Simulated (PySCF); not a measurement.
Record of a relaxation.

Compound: C4H3FP2.
Numbering: `[F:1][c:2]1[cH:3][p:4][cH:5][p:6][cH:7]1` (hydrogens: H8 on C3; H9 on C5; H10 on C7)

Computed by this run: LC-wPBE/def2-SV(P) geometry optimisation, gas phase in PySCF; density fitting, grid level 1; the optimiser is geomeTRIC in internal coordinates, started from a GFN2-xTB structure. The frame can shift and turn from step to step; on so coarse a grid that alone can change the energy by a few meV, and forces under 0.02 eV/Å are noise.

Step 0: E = -25468.2373 eV, largest atomic force 1.273 eV/Å
```
atom  x, y, z in Å  |  force x, y, z in eV/Å
F1     -2.488   -0.059    0.147    0.717   0.011  -0.040
C2     -1.132   -0.027    0.066   -1.270  -0.027   0.078
C3     -0.510   -1.255    0.016    0.971  -0.041  -0.059
P4      1.193   -1.551   -0.089   -0.308   0.598   0.021
C5      1.857    0.045   -0.114   -0.573  -0.018   0.037
P6      1.120    1.608   -0.054   -0.279  -0.609   0.009
C7     -0.568    1.230    0.044    0.965   0.086  -0.059
H8     -1.154   -2.125    0.046   -0.321  -0.313   0.016
H9      2.941    0.071   -0.179    0.434   0.012  -0.027
H10    -1.251    2.068    0.094   -0.335   0.300   0.023
```

Step 1: E = -25467.8438 eV, largest atomic force 3.035 eV/Å
```
atom  x, y, z in Å  |  force x, y, z in eV/Å
F1      0.450   -2.435    0.081   -1.313  -0.820   0.102
C2      0.119   -1.149    0.032    2.920   0.811  -0.154
C3      1.311   -0.391   -0.104   -1.823   0.216   0.076
P4      1.371    1.332   -0.174    0.575  -0.756  -0.009
C5     -0.266    1.845   -0.049    0.722   0.144  -0.069
P6     -1.717    0.949    0.093    0.417   0.938  -0.025
C7     -1.145   -0.659    0.119   -1.997  -0.555   0.114
H8      2.138   -1.099   -0.157    0.666   0.591  -0.058
H9     -0.211    2.944   -0.078   -0.843  -0.024   0.037
H10    -2.038   -1.300    0.217    0.676  -0.545  -0.016
```

Step 2: E = -25468.0688 eV, largest atomic force 1.670 eV/Å
```
atom  x, y, z in Å  |  force x, y, z in eV/Å
F1      0.330   -2.490    0.092   -0.108   0.186  -0.039
C2      0.142   -1.171    0.032    1.067   0.874  -0.008
C3      1.301   -0.370   -0.104   -1.146  -1.211   0.094
P4      1.386    1.345   -0.176    0.267  -0.522   0.008
C5     -0.250    1.861   -0.051    0.789   0.071  -0.073
P6     -1.689    0.950    0.092    0.174   0.493   0.010
C7     -1.130   -0.674    0.119   -1.474   0.075   0.043
H8      2.159   -1.043   -0.160    0.622   0.508  -0.053
H9     -0.233    2.960   -0.078   -0.715  -0.035   0.028
H10    -2.006   -1.333    0.215    0.524  -0.438  -0.010
```

Step 3: E = -25468.2528 eV, largest atomic force 0.676 eV/Å
```
atom  x, y, z in Å  |  force x, y, z in eV/Å
F1      0.285   -2.460    0.084    0.056  -0.161  -0.009
C2      0.125   -1.139    0.033   -0.202   0.012   0.056
C3      1.292   -0.387   -0.101   -0.240  -0.544   0.024
P4      1.424    1.311   -0.175   -0.031   0.229  -0.005
C5     -0.206    1.855   -0.053    0.503  -0.069  -0.055
P6     -1.666    0.983    0.096   -0.190  -0.128   0.039
C7     -1.181   -0.676    0.124    0.220   0.635  -0.076
H8      2.205   -0.996   -0.161   -0.019   0.185   0.009
H9     -0.274    2.951   -0.084   -0.257  -0.009   0.013
H10    -1.993   -1.404    0.218    0.160  -0.150   0.004
```

Step 4: E = -25468.2729 eV, largest atomic force 0.234 eV/Å
```
atom  x, y, z in Å  |  force x, y, z in eV/Å
F1      0.250   -2.471    0.075    0.049   0.022   0.007
C2      0.123   -1.142    0.034   -0.087  -0.025  -0.018
C3      1.291   -0.407   -0.098    0.029  -0.054   0.015
P4      1.428    1.299   -0.174   -0.099   0.167  -0.006
C5     -0.199    1.851   -0.055    0.221   0.069  -0.033
P6     -1.673    1.000    0.105    0.054  -0.223  -0.006
C7     -1.167   -0.646    0.122   -0.111   0.069   0.023
H8      2.219   -0.987   -0.156   -0.023   0.010   0.003
H9     -0.310    2.942   -0.089    0.033   0.028   0.002
H10    -1.950   -1.402    0.217   -0.065  -0.062   0.011
```

Step 5: E = -25468.2760 eV, largest atomic force 0.102 eV/Å
```
atom  x, y, z in Å  |  force x, y, z in eV/Å
F1      0.261   -2.472    0.073   -0.021   0.030   0.010
C2      0.117   -1.144    0.033    0.098  -0.023  -0.014
C3      1.282   -0.402   -0.097    0.044   0.003   0.003
P4      1.433    1.306   -0.175   -0.060  -0.010   0.000
C5     -0.189    1.857   -0.058    0.030  -0.008  -0.006
P6     -1.662    0.993    0.104   -0.041  -0.017  -0.003
C7     -1.175   -0.655    0.123   -0.037   0.033   0.011
H8      2.209   -0.982   -0.153    0.012  -0.025  -0.001
H9     -0.304    2.948   -0.089   -0.005  -0.006   0.000
H10    -1.960   -1.412    0.220   -0.022   0.022   0.000
```

Step 6: E = -25468.2766 eV, largest atomic force 0.043 eV/Å
```
atom  x, y, z in Å  |  force x, y, z in eV/Å
F1      0.259   -2.471    0.073   -0.001   0.005   0.007
C2      0.120   -1.143    0.032    0.043  -0.002   0.001
C3      1.287   -0.403   -0.097   -0.031  -0.018   0.005
P4      1.430    1.305   -0.174   -0.006   0.013  -0.005
C5     -0.192    1.856   -0.058    0.025  -0.005  -0.005
P6     -1.665    0.993    0.104   -0.016  -0.011  -0.003
C7     -1.173   -0.653    0.123   -0.014   0.015   0.003
H8      2.213   -0.985   -0.153   -0.003  -0.001   0.001
H9     -0.305    2.947   -0.089   -0.001  -0.003  -0.001
H10    -1.961   -1.408    0.221    0.005   0.006  -0.001
```

Step 7: E = -25468.2766 eV, largest atomic force under 0.02 eV/Å
```
atom  x, y, z in Å  |  force x, y, z in eV/Å
F1      0.259   -2.470    0.072    0.001   0.000   0.008
C2      0.120   -1.143    0.032    0.009   0.002   0.001
C3      1.287   -0.403   -0.097   -0.005  -0.011   0.003
P4      1.430    1.306   -0.174   -0.006   0.006  -0.005
C5     -0.192    1.855   -0.058    0.007   0.006  -0.004
P6     -1.665    0.993    0.104    0.000  -0.008  -0.005
C7     -1.173   -0.653    0.124   -0.006   0.005   0.003
H8      2.213   -0.985   -0.153   -0.001  -0.001   0.001
H9     -0.305    2.946   -0.090    0.000   0.001   0.000
H10    -1.961   -1.408    0.221    0.001  -0.001   0.000
```

Task: Summarise the path.

Result: The energy falls by 0.0393 eV from step 0 to step 7; nine tenths of that is first reached at step 4. It rises by more than 0.2 meV at step 1. The largest force goes from 1.273 to under 0.02 eV/Å. Among the bonds F1–C2 changes most, from 1.358 to 1.335 Å; the atoms move by 0.012 Å rms after alignment.

The cost below is that of the whole optimisation. Time: 2.1 min; peak memory 0.60 GiB. Hardware: one thread of an Intel Xeon Platinum 8259CL at 2.50 GHz, on a shared host.
